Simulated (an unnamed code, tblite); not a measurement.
Cost and result up the ladder for [Ni(MeOH)6]2+ (C6H24NiO6²⁺) (37 atoms). Total charge 2; triplet. Geometry: PBE-D4/def2-SVP.

```xyz
37

Ni   -0.0179   -0.3074   -0.1011
O    -0.6165    0.7755    1.5635
C     0.3090    1.4948    2.4199
H    -1.3208    0.3920    2.1215
H    -0.2549    2.1803    3.0818
H     0.9629    2.0904    1.7595
H     0.9218    0.7981    3.0261
O     0.2991   -1.4153   -1.8531
C     0.5505   -0.8522   -3.1657
H     0.8330   -2.2284   -1.7514
H     1.6007   -0.5065   -3.2685
H    -0.1444   -0.0020   -3.2915
H     0.3388   -1.6063   -3.9495
O     1.8455   -0.7406    0.7056
C     3.1143   -0.0481    0.6067
H     2.0015   -1.6902    0.8741
H     3.7043   -0.2022    1.5316
H     2.8872    1.0271    0.5006
H     3.6972   -0.3971   -0.2705
O    -1.8837   -0.0341   -0.9659
C    -3.1040    0.5343   -0.4317
H    -2.0991   -0.6920   -1.6556
H    -3.7188    0.9526   -1.2530
H    -2.8088    1.3536    0.2473
H    -3.6933   -0.2231    0.1259
O     0.7133    1.4733   -0.8707
C    -0.1282    2.6268   -1.1345
H     1.3930    1.4185   -1.5703
H     0.5072    3.5173   -1.3059
H    -0.7416    2.7912   -0.2315
H    -0.7866    2.4535   -2.0089
O    -0.4931   -2.1785    0.7133
C    -0.6638   -2.4559    2.1264
H    -1.1301   -2.7204    0.2063
H    -1.6632   -2.1359    2.4884
H     0.1289   -1.9033    2.6623
H    -0.5394   -3.5399    2.3185
```

The unnamed code on 2 threads of AMD EPYC 7R13 on a shared host and a share (18 GiB) of an NVIDIA H100 80GB HBM3; xTB runs through tblite. Times are rough, summed over both states, and most runs start from the orbitals of an earlier one. B2PLYP/def2-TZVP serves as the yardstick here, not as an exact answer. The other state is a quartet, and no other spin of it was run.

The xTB rows come from tblite. Correlated methods freeze 17 core orbitals; core or outer-core shells of Ni are correlated, in sets that lack core-valence functions. Single mean-field runs in def2-TZVP are fitted with def2-universal-jkfit. HOMO above LUMO, or a gap near zero within one spin, warns that the state may not be the lowest or that an electron is smeared out.

Second-order perturbation terms are unreliable where d shells bring near-degenerate states, and here B2PLYP/def2-TZVP lies more than 0.4 eV from the median of the functionals without such a term.

At PBE0-D4/def2-TZVP the highest occupied level of the triplet has α spin (-15.68 eV), and emptying it gives a doublet, which wasn't run; the ionisation energy to the quartet shown is then probably not the lowest one.

Correlated methods converge slowly with the basis.

Raw xTB energies of ions are shifted by several eV, and xTB has no spin-polarisation term.

```json
{"level": "GFN2-xTB", "functions": "81", "wall time": "–", "vertical IE (eV)": "20.25", "difference from B2PLYP/def2-TZVP (eV)": "2.21", "remarks": "–"}
{"level": "GFN1-xTB", "functions": "105", "wall time": "–", "vertical IE (eV)": "21.66", "difference from B2PLYP/def2-TZVP (eV)": "3.62", "remarks": "–"}
{"level": "HF/def2-TZVP", "functions": "561", "wall time": "6.7 s", "vertical IE (eV)": "17.52", "difference from B2PLYP/def2-TZVP (eV)": "-0.52", "remarks": "–"}
{"level": "PBE-D4/def2-TZVP (with forces)", "functions": "561", "wall time": "11 s", "vertical IE (eV)": "16.01", "difference from B2PLYP/def2-TZVP (eV)": "-2.02", "remarks": "gap within one spin near zero (+3 quartet)"}
{"level": "PBE0-D4/def2-TZVP", "functions": "561", "wall time": "11 s", "vertical IE (eV)": "17.26", "difference from B2PLYP/def2-TZVP (eV)": "-0.78", "remarks": "–"}
{"level": "CAM-B3LYP-D4/def2-TZVP", "functions": "561", "wall time": "13 s", "vertical IE (eV)": "17.73", "difference from B2PLYP/def2-TZVP (eV)": "-0.30", "remarks": "–"}
{"level": "r2SCAN-D4/def2-TZVP (with forces)", "functions": "561", "wall time": "16 s", "vertical IE (eV)": "16.47", "difference from B2PLYP/def2-TZVP (eV)": "-1.57", "remarks": "gap within one spin near zero (+3 quartet)"}
{"level": "B2PLYP/def2-TZVP", "functions": "561", "wall time": "19 s", "vertical IE (eV)": "18.04", "difference from B2PLYP/def2-TZVP (eV)": "0.00", "remarks": "–"}
```
